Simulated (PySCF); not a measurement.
C$_{2}$H$_{5}$Se (SMILES [CH2][Se]C), doublet, at a GFN2-xTB geometry, atoms displaced at random by about 0.08 Å a coordinate.

The PySCF input:
```python
from pyscf import gto, scf, dft

mol = gto.M(
    atom='''
C     1.58087161    0.30176384   -0.58148038
Se    0.06921230   -0.22677209    0.53239957
C    -1.37612028    0.41994262   -0.96235099
H     2.41481408    0.05025335   -0.14239494
H     1.33064101    1.01017682   -1.31942576
H    -1.25393825    1.49500956   -0.79757543
H    -1.19484587    0.07222802   -1.75062664
H    -2.23083574    0.31981971   -0.39212136
''',
    basis='sto-3g',
    spin=1,
    verbose=3,
)

mf = dft.UKS(mol)
mf.xc = 'b3lyp'
mf.kernel()
g = mf.nuc_grad_method()
grad = g.kernel()
```

### Question
Predict the nuclear repulsion energy from B3LYP/STO-3G, gradient (PySCF).

### Answer
169.5223 Eh

### Question
Predict the HOMO energy from B3LYP/STO-3G, gradient.

### Answer
-2.63 eV

### Question
What dipole moment does B3LYP/STO-3G, gradient give?

### Answer
1.13 D

### Question
Predict the total energy from B3LYP/STO-3G, gradient.

### Answer
-2452.9666 Eh

These values belong to the state on which the SCF converged, which isn't shown to be the lowest.
